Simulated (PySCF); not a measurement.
**Broadened absorption spectrum of Al(SMe)3**

Species: Al(SMe)3, C3H9AlS3.
Structure used (PBE0-D3(BJ)/def2-SVP), in Å, numbered top down from 1:
```
atom  x, y, z in Å
Al1    0.0064   -0.0028    0.0036
S2     1.3598    0.9873   -1.3842
C3     2.0806   -0.4367   -2.2828
H4     1.7104   -1.4032   -1.9143
H5     3.1715   -0.4066   -2.1642
H6     1.8274   -0.3446   -3.3472
S7    -1.2199    1.1814    1.3556
C8    -0.7114    2.8908    0.9442
H9    -0.2420    3.3415    1.8286
H10   -1.6090    3.4637    0.6770
H11   -0.0031    2.9332    0.1055
S12   -0.1313   -2.1758    0.0406
C13   -1.3780   -2.4600    1.3519
H14   -0.9142   -3.0497    2.1534
H15   -2.2136   -3.0268    0.9205
H16   -1.7680   -1.5257    1.7781
```

Method: PySCF 2.14.0, density-fitted response routines, TDDFT wB97X-D/def2-SVPD, vertical, gas phase, core orbitals frozen in the response.

Computed states:

```csv
state,E (eV),f
S1,5.53,0.0000
S2,5.54,0.0000
S3,5.68,0.0009
S4,5.96,0.0024
S5,5.97,0.0031
S6,6.05,0.068
S7,6.05,0.067
S8,6.38,0.128
S9,6.72,0.0001
S10,6.81,0.0006
S11,6.82,0.0006
S12,6.90,0.259
S13,6.91,0.262
S14,6.99,0.020
S15,7.05,0.0004
```

Broadening: Gaussians 0.4 eV wide at half height, area fixed by f = 4.319×10⁻⁹ ∫ε dν̃. The width is an assumption, not a result. The curve ends short of the highest state used, and states not computed would add to its high-energy end.

Q: Give the broadened spectrum and its maxima.

A: 
```csv
λ (nm),ε (L mol⁻¹ cm⁻¹)
192.3,9413
194.0,10147
195.7,10693
197.4,10993
199.1,11160
200.8,11273
202.5,11270
204.2,10982
205.8,10316
207.5,9157
209.2,7642
210.9,5978
212.6,4384
214.3,3022
216.0,1966
217.7,1215
219.4,720
221.1,413
222.8,233
224.5,131
226.2,75
227.8,45
229.5,26
231.2,16
232.9,9
234.6,5
236.3,3
238.0,2
239.7,1
241.4,0
243.1,0
244.8,0
246.5,0
248.2,0
249.8,0
251.5,0
```

Maxima: 202 nm (6.15 eV), ε about 11000, made up of S6 (34%), S7 (34%) and S8 (31%) (ε in L mol⁻¹ cm⁻¹; maxima over ε = 5, shares over 10%).

Q: What would ε be at 6.15 eV, the highest of these maxima, with half the width (0.2 eV)?

A: About 9350 L mol⁻¹ cm⁻¹ against 11300, a factor of about 0.8; a lone state at its own centre would give exactly 2.

Q: Coming from long wavelengths, where does ε first pass 100 L mol⁻¹ cm⁻¹?

A: At about 225 nm (5.50 eV), 0.03 eV below S1.

Q: On this curve, what absorbance would a 10⁻⁴ mol/L sample give at 193 nm over a 1 cm path?

A: 193 nm is 6.424 eV, where ε is about 9700 L mol⁻¹ cm⁻¹, so A = ε c l ≈ 0.97 (Beer–Lambert, with the gas-phase spectrum and the assumed width).

On one thread, Arm Neoverse V1 (aarch64), shared host, this took 75 s of wall time (with the writing of density and orbital grids) and 1.1 GiB of memory at its peak.

One conformer stands for the species.
